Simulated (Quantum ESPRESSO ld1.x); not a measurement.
Initial-state core-level shifts of the americium ion Am+ when its valence configuration changes from [Rn] 5f7 7s1. All-electron calculation, Dirac Kohn-Sham, PBEsol, spin-unpolarised, spherical densities, point nucleus; open shells fill j = l - 1/2 first. Program: ld1.x of Quantum ESPRESSO 7.5. Shifts are changes of the shell-averaged eigenvalues in eV (positive: less bound).

\begin{tabular}{lrrrr}
valence & 3p & 4s & 4p & 6p \\ \hline
5f6.5 7s1 7p0.5 & -3.436 & -3.432 & -3.429 & -2.354 \\
5f6.5 7s1.5 & -2.920 & -2.915 & -2.912 & -1.838 \\
5f8 & +4.729 & +4.737 & +4.734 & +3.186 \\
5f7 7s0.5 7p0.5 & -0.514 & -0.516 & -0.516 & -0.529 \\
5f7 7p1 & -1.021 & -1.025 & -1.025 & -1.050 \\
5f6 7s2 & -6.124 & -6.106 & -6.099 & -3.765 \\
5f6 7s1.5 7p0.5 & -6.637 & -6.620 & -6.613 & -4.266 \\
5f7 6d1 & +1.146 & +1.146 & +1.147 & +1.192 \\
5f6 7s1 7p1 & -7.141 & -7.126 & -7.119 & -4.758 \\
\end{tabular}

Timing: 10 timed runs behind this needed 1 to 1.2 s of wall time each (median 1.1 s), on one thread (processor not recorded).
